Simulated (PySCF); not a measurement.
Electronic absorption of C5H11PS

Species: C5H11PS.
InChI=1S/C5H11PS/c1-4(2)5-3-6(5)7/h4-6H,3H2,1-2H3/t5-/m0/s1

Level of theory: TDDFT PBE0/def2-SVPD, vertical, gas phase, core orbitals frozen in the response in PySCF. Geometry: GFN2-xTB, one conformer, isolated molecule. Torsions of this conformer, `[CH3:1][CH:2]([CH3:3])[C@@H:4]1[CH2:5][P@H:6]1=[S:7]`: C1–C2–C4–C5 157°.

```json
{"state": "S1", "E (eV)": "4.96", "E (kJ/mol)": "478", "λ (nm)": "250.0", "f": "0.011", "|μ| (D)": "0.75", "main configurations (H = HOMO, L = LUMO)": "H→L (93%)"}
{"state": "S2", "E (eV)": "5.45", "E (kJ/mol)": "526", "λ (nm)": "227.5", "f": "0.032", "|μ| (D)": "1.25", "main configurations (H = HOMO, L = LUMO)": "H-1→L (58%), H→L+1 (26%), H-1→L+2 (8%)"}
{"state": "S3", "E (eV)": "5.51", "E (kJ/mol)": "532", "λ (nm)": "224.9", "f": "0.023", "|μ| (D)": "1.05", "main configurations (H = HOMO, L = LUMO)": "H-1→L+1 (51%), H→L+1 (18%), H-1→L (17%)"}
{"state": "S4", "E (eV)": "5.59", "E (kJ/mol)": "539", "λ (nm)": "221.9", "f": "0.056", "|μ| (D)": "1.63", "main configurations (H = HOMO, L = LUMO)": "H→L+1 (43%), H-1→L+1 (31%), H-1→L (16%)"}
{"state": "S5", "E (eV)": "5.69", "E (kJ/mol)": "549", "λ (nm)": "217.9", "f": "0.0093", "|μ| (D)": "0.66", "main configurations (H = HOMO, L = LUMO)": "H→L+2 (55%), H→L+3 (25%), H-1→L+1 (13%)"}
{"state": "S6", "E (eV)": "6.08", "E (kJ/mol)": "587", "λ (nm)": "203.8", "f": "0.014", "|μ| (D)": "0.78", "main configurations (H = HOMO, L = LUMO)": "H→L+3 (67%), H→L+2 (28%)"}
{"state": "S7", "E (eV)": "6.26", "E (kJ/mol)": "604", "λ (nm)": "198.1", "f": "0.073", "|μ| (D)": "1.75", "main configurations (H = HOMO, L = LUMO)": "H-1→L+2 (43%), H-1→L+3 (36%)"}
{"state": "S8", "E (eV)": "6.35", "E (kJ/mol)": "613", "λ (nm)": "195.2", "f": "0.031", "|μ| (D)": "1.14", "main configurations (H = HOMO, L = LUMO)": "H→L+4 (56%), H→L+5 (31%)"}
```

Triplets, Tamm–Dancoff:

| state | E (eV) | λ (nm) | main configurations (H = HOMO, L = LUMO) |
| --- | --- | --- | --- |
| T1 | 4.47 | 277.4 | H→L (83%) |
| T2 | 4.59 | 270.0 | H→L+1 (89%) |
| T3 | 4.84 | 255.9 | H-1→L (88%) |

The lowest singlet lies at 4.96 eV (250 nm, ultraviolet) and is weak; its leading configuration is HOMO→LUMO (93%). The most intense listed level is S7 at 6.26 eV (198 nm, f = 0.073), 1.30 eV above S1. Löwdin shares by element: HOMO sulfur 64%, carbon 16% or more, phosphorus 16%; LUMO sulfur 33%, hydrogen 22% or more, phosphorus 21%, carbon 6% or more (atoms not listed hold the other 18%). Of the 8 states listed, 7 reach f = 0.01 and none stays under 0.0005. Weighted by f, the mean energy of these states is 5.86 eV. The oscillator strengths of these states sum to 0.250; summed over the whole spectrum of an exact calculation they would give the number of electrons, 72 (Thomas–Reiche–Kuhn). No computed singlet lies in the visible range (380 to 750 nm); the lowest, at 250 nm, stands 1.70 eV above its violet end (3.26 eV). The window holds the lowest 8 singlets.

Hardware: one thread of an Arm Neoverse V2, no GPU, shared host with 192 logical CPUs at a one-minute load of 46. Cost: 44 s (with the writing of density and orbital grids), 0.96 GiB resident at most.
